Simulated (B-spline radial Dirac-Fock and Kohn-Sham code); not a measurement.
EELS cross sections of the Xe N1 edge

System: the Xe atom, 1s2 2s2 2p6 3s2 3p6 3d10 4s2 4p6 4d10 5s2 5p6. Model: the first Born approximation with generalised oscillator strengths from a Dirac-Hartree-Slater potential (longitudinal and transverse terms; continuum final states only, so no white lines or fine structure). Program: a radial atomic solver. The edge is taken at 213.2 eV (tabulated value).

Edge shape dσ/dE in barn per eV:

```tsv
E − edge (eV)	60 kV, 50 mrad	80 kV, 20 mrad	300 kV, 50 mrad
1	50.3	28.6	24.0
3	52.4	29.4	25.4
6	58.1	30.5	28.7
10	110	36.2	60.4
15	122	36.7	70.9
20	81.7	32.0	46.5
30	59.5	28.4	33.8
40	48.8	25.8	27.9
50	42.0	23.6	24.0
65	35.5	21.0	20.3
80	31.4	18.9	17.9
100	27.6	16.6	15.7
125	23.8	14.1	13.7
150	20.7	11.9	12.1
200	15.8	8.67	9.78
250	12.0	6.43	7.95
300	9.23	4.84	6.50
```

For the first setting the maximum lies 15 eV above the edge. The intensity 300 eV above the edge is 7.6 % of the maximum.

Values without a named source are computed, but for edge energies of neutral atoms, which are taken from tables.
